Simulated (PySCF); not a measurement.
Precursor series Y CH3-Br. Isolated molecules, 0 K electronic values unless said otherwise. One relaxed conformer stands for each flexible species; it need not be the lowest.

Level of theory: PySCF with PBE-D3(BJ)/def2-TZVP // PBE-D3(BJ)/def2-SVP. 

| species | mean distance from the central atom to its bonded neighbours (Å) | HOMO (eV) |
|---|---|---|
| 0 of 3 CH3 replaced by Br | 2.334 | -5.14 |
| 1 of 3 CH3 replaced by Br | ? | ? |
| 2 of 3 CH3 replaced by Br ([Y(CH3)(Br)2]) | 2.509 | -6.16 |
| 3 of 3 CH3 replaced by Br ([Y(Br)3]) | 2.595 | -7.26 |

Question: Fill in the missing entries.

Answer: 
- 1 of 3 CH3 replaced by Br, mean distance from the central atom to its bonded neighbours (Å): 2.420
- 1 of 3 CH3 replaced by Br, HOMO (eV): -5.60
